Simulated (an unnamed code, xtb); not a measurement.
A geometry optimisation of CH2BCl2F with r2SCAN-D4/def2-SVP

The starting geometry of this gas-phase singlet was built from a drawn formula by distance geometry and a force field; its bonds are those of `F[C+](Cl)[BH2-]Cl`.

```yaml
atoms:
  - { symbol: C, position_ang: [0.8306, 1.1082, 1.2159] }
  - { symbol: B, position_ang: [2.1009, 0.4438, 1.8802] }
  - { symbol: Cl, position_ang: [0.8230, 1.6297, -0.4163] }
  - { symbol: Cl, position_ang: [2.6615, 1.4176, 3.3328] }
  - { symbol: F, position_ang: [-0.3326, 1.1782, 1.9603] }
  - { symbol: H, position_ang: [1.8082, -0.7313, 2.2672] }
  - { symbol: H, position_ang: [2.9983, 0.3650, 1.0531] }
```

Task: Where would you expect an optimisation with r2SCAN-D4/def2-SVP to take it?

Result: It rearranges to `F[C@@H](Cl)BCl`. Contacts that open: B2–H6 (1.27 → 2.31 Å). Contacts that close: C1–H6 (2.33 → 1.10 Å).

The energy falls by 2.14 eV over 26 steps:

| step | E − E(last) (eV) |
| --- | --- |
| 1 | 2.135 |
| 4 | 1.537 |
| 7 | 1.306 |
| 9 | 1.163 |
| 12 | 0.608 |
| 15 | 0.184 |
| 18 | 0.087 |
| 20 | 0.027 |
| 23 | 0.002 |
| 26 | 0.000 |

Final geometry (Å):

```yaml
atoms:
  - { symbol: C, position_ang: [0.8881, 0.5218, 1.4892] }
  - { symbol: B, position_ang: [2.3888, 0.7426, 1.9081] }
  - { symbol: Cl, position_ang: [1.0582, 1.5391, -0.0414] }
  - { symbol: Cl, position_ang: [2.7793, 1.9542, 3.0967] }
  - { symbol: F, position_ang: [-0.0585, 1.0432, 2.2933] }
  - { symbol: H, position_ang: [0.5756, -0.4755, 1.1436] }
  - { symbol: H, position_ang: [3.2583, 0.0857, 1.4038] }
```

From the same start GFN2-xTB reaches the same bonding as this run.

The end wasn't checked by frequencies. Run with the unnamed code, 3.5 min on 1 thread of AMD EPYC (Zen 3), on a shared host.
